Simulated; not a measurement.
Pd+, configuration [Kr] 4d9.

Method: Dirac Kohn-Sham, LDA (Slater exchange, Perdew-Wang correlation), spin-unpolarised, spherical densities, finite nucleus; open shells fill j = l - 1/2 first; Fermi nuclear charge, rms radius 4.5318 fm; computed with a radial shooting solver on a logarithmic mesh with Libxc functionals.

Energy parts (Ry):
| part | energy |
|---|---|
| total | -10083.49108 |
| kinetic | 10528.93652 |
| electron-nucleus | -24415.04998 |
| Hartree | 4080.73220 |
| exchange-correlation | -278.10983 |

Orbitals (lengths in bohr, moments of r in powers of bohr; r(max) is where P^2 peaks):
\begin{tabular}{lrrrr}
orbital & occ. & eigenvalue (Ry) & <r> & r(max) \\ \hline
1s1/2 & 2 & -1773.692 & 0.03188 & 0.02068 \\
2s1/2 & 2 & -259.6795 & 0.1381 & 0.1171 \\
2p1/2 & 2 & -241.0867 & 0.1172 & 0.09052 \\
2p3/2 & 4 & -229.3892 & 0.1222 & 0.09469 \\
3s1/2 & 2 & -47.46852 & 0.3798 & 0.3424 \\
3p1/2 & 2 & -40.12040 & 0.3717 & 0.3287 \\
3p3/2 & 4 & -38.08110 & 0.3826 & 0.3385 \\
3d3/2 & 4 & -25.01550 & 0.3559 & 0.2803 \\
3d5/2 & 6 & -24.60844 & 0.3594 & 0.2831 \\
4s1/2 & 2 & -7.10742 & 0.9445 & 0.8501 \\
4p1/2 & 2 & -4.82821 & 1.018 & 0.8911 \\
4p3/2 & 4 & -4.49585 & 1.050 & 0.9166 \\
4d3/2 & 4 & -1.11428 & 1.451 & 1.082 \\
4d5/2 & 5 & -1.07873 & 1.473 & 1.095 \\
5s1/2 & 0 & -0.83552 & 2.847 & 2.423 \\
5p1/2 & 0 & -0.48251 & 3.604 & 2.995 \\
5p3/2 & 0 & -0.46250 & 3.714 & 3.092 \\
\end{tabular}

The highest occupied level is 4d5/2 at -14.677 eV. For comparison, the ionisation energy in NIST's Atomic Spectra Database is 19.4 eV (semi-empirical). In exact Kohn-Sham theory the highest level is minus the ionisation energy, but local and semilocal functionals leave it too shallow, through self-interaction and a potential that decays too fast; potentials with the right tail come closer. The density falls to 0.001 e/bohr^3 at r = 3.67 bohr.

Beside tabulated values, note that spin-unpolarised runs miss the spin-polarisation part of the exchange energy of open shells.

The run behind this took 0.11 s of wall time on one thread (processor not recorded).
